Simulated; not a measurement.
**What each rung costs, and what it gives**

Saddle point of CH₅ClFGa, closed shell (CH₃ClFGa ([CH3][Ga]([F])[Cl]) + H₂ → CH₄ClGa ([CH3][GaH][Cl]) + HF; bonds formed: Ga1–H6, F2–H5; bonds broken: Ga1–F2, H5–H6), PBE0-D4/def2-TZVP structure:

Ga1  (-0.464, 0.242, -0.333)
F2  (0.209, 2.083, 0.065)
C3  (0.341, -1.124, 0.786)
Cl4  (-2.532, 0.398, -0.854)
H5  (0.505, 1.665, -0.996)
H6  (0.475, 0.891, -1.683)
H7  (1.418, -0.969, 0.857)
H8  (-0.095, -1.071, 1.785)
H9  (0.143, -2.114, 0.374)
(Å)

Barriers are electronic and count from the start structure reached by relaxing down the imaginary mode.

Program: an electronic-structure code. Basis: as named in each row. Cores are frozen in the correlated methods. Filled d shells of the heavier atoms are correlated. The def2 sets are not built for correlating such inner shells, so the correlated values are less sure here. B3LYP uses VWN-RPA correlation. Extrapolation: Hartree–Fock as exp(−7.88 √X), correlation as X^−2.97.

Times are rough, for one single point on 4 threads of a shared host (Arm Neoverse V2).

The estimate by CCSD(T) at an estimated basis limit (MP2 extrapolated from triple and quadruple zeta, plus CCSD(T) − MP2 in triple zeta) is 1.190 eV.

```tsv
method	basis	time (s)	barrier (eV)	method less estimate
HF	STO-3G	under 1	1.680	0.489
SPW92	def2-SVP	under 1	0.485	-0.706
PBE-D4	def2-SVP	under 1	0.798	-0.392
PBE-D4	STO-3G	under 1	1.058	-0.133
B3LYP-D4	6-31G	under 1	1.351	0.160
SPW92	def2-TZVPP	under 1	0.590	-0.600
PBE0-D4	def2-SVP	1	0.898	-0.292
BLYP-D4	def2-TZVPP	2	1.088	-0.102
PBE-D4	def2-TZVPP	2	0.915	-0.276
B3LYP-D4	def2-TZVPP	2	1.135	-0.055
BHLYP-D4	def2-TZVPP	2	1.251	0.061
PBE0-D4	def2-TZVPP	2	1.008	-0.182
CAM-B3LYP-D4	def2-TZVPP	2	1.117	-0.073
RPA on PBE	def2-TZVPP	3	1.151	-0.039
r2SCAN-D4	def2-TZVPP	3	1.007	-0.183
r2SCAN0-D4	def2-TZVPP	4	1.073	-0.117
wB97M-V	def2-SVP	4	0.959	-0.232
B2PLYP	def2-TZVPP	4	1.169	-0.021
CCSD(T)	def2-SVP	4	1.153	-0.037
PBE-QIDH	def2-TZVPP	4	1.106	-0.085
wB97X-V	def2-TZVPP	6	1.146	-0.044
B97M-V	def2-TZVPP	7	1.072	-0.119
wB97M-V	def2-TZVPP	7	1.126	-0.064
MP2	def2-QZVPP	15	1.188	-0.002
CCSD(T)	def2-TZVPP	100	1.170	-0.020
```

All methods are single points on the PBE0-D4 structures.

T1 diagnostic: at most 0.013.

Labels in which every atom is bracketed show which atoms are joined, not bond orders.
